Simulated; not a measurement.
Someone proposes this structure and relaxes it. Si2F6, start arrangement: direct bond, ends staggered.

```xyz
8

Si     0.0000     0.0000    -1.1100
Si     0.0000     0.0000     1.1100
F      1.5787     0.0000    -1.6846
F     -0.7893     1.3672    -1.6846
F     -0.7893    -1.3672    -1.6846
F      0.7893     1.3672     1.6846
F     -1.5787     0.0000     1.6846
F      0.7893    -1.3672     1.6846
```
Charge 0, spin multiplicity 1.

Method: PBE-D3(BJ)/def2-TZVP, restricted as run.

After 6 energy evaluations the energy has fallen by 76.5 kJ/mol and the network of the start is kept, and the end is three-dimensional, 7 bonds (6 F with 1 neighbour, 2 Si with 4 neighbours), SMILES F[Si](F)(F)[Si](F)(F)F. The end point (D3d): minimum.

Final geometry:
Distances (Å): Si1–Si2 2.339, Si1–F3 1.593, Si1–F4 1.593, Si1–F5 1.593, Si2–F6 1.593, Si2–F7 1.593, Si2–F8 1.593; angles (°): Si2–Si1–F3 110.5, Si2–Si1–F4 110.5, Si2–Si1–F5 110.5, F3–Si1–F4 108.4, F3–Si1–F5 108.4, F4–Si1–F5 108.4, Si1–Si2–F6 110.5, Si1–Si2–F7 110.5, Si1–Si2–F8 110.5, F6–Si2–F7 108.4, F6–Si2–F8 108.4, F7–Si2–F8 108.4.

Bonds are judged by distance (1.2 times the sum of covalent radii, 1.32 for bridging hydrogen, 1.5 where pieces are held stiffly; atoms across a flat four-ring of two O, N, S or halogen bridges, and doubly bridged s-block atoms, are not joined).
